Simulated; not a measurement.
All-electron atom: Sc XIV in [He] 2s2 2p4 (the NIST ground configuration).

All-electron calculation, scalar-relativistic Kohn-Sham, PBEsol, spin-polarised, spherical densities, finite nucleus; open shells are filled with parallel spins first; Fermi nuclear charge, rms radius 3.5459 fm. Program: a radial shooting solver on a logarithmic mesh with Libxc functionals.

Energy parts (hartree):
total: -663.32332
kinetic: 669.23276
electron-nucleus: -1436.96922
Hartree: 130.52513
exchange-correlation: -26.11199

Orbitals (lengths in bohr, moments of r in powers of bohr; <r^-3> diverges for s and p1/2):
orbital  occ.  eigenvalue (hartree)      <r>  <1/r>  <r^-3>      <r^4>
1s up       1             -179.1789  0.07298  20.77       -  0.0001315
1s down     1             -178.9154  0.07287  20.80       -  0.0001307
2s up       1             -32.37844   0.3259  4.545       -    0.02652
2s down     1             -31.92844   0.3277  4.512       -    0.02719
2p up       3             -29.70912   0.2859  4.456   256.0    0.01952
2p down     1             -29.17428   0.2881  4.429   252.8    0.02025
3s up       0             -12.23824   0.8140  1.791       -     0.8260
3s down     0             -12.13208   0.8192  1.779       -     0.8472
3p up       0             -11.43141   0.7975  1.741   58.74     0.8092
3p down     0             -11.31331   0.8041  1.730   58.07     0.8364
3d up       0             -10.41230   0.7179  1.645   8.485     0.5838
3d down     0             -10.28059   0.7274  1.622   8.131     0.6128

The highest occupied level is 2p down at -793.87 eV. The density falls to 0.001 e/bohr^3 at r = 1.03 bohr. Summed over all electrons, <r^2> = 0.6655 bohr^2, which gives a Langevin (diamagnetic) susceptibility term of -0.527 x 10^-6 cm^3/mol. For comparison, the ionisation energy in NIST's Atomic Spectra Database is 833 eV (semi-empirical). In exact Kohn-Sham theory the highest level is minus the ionisation energy, but local and semilocal functionals leave it too shallow, through self-interaction and a potential that decays too fast; potentials with the right tail come closer. Spin moment in Bohr magnetons: 2.

The run behind this took 0.07 s (wall time) on one thread (processor not recorded).
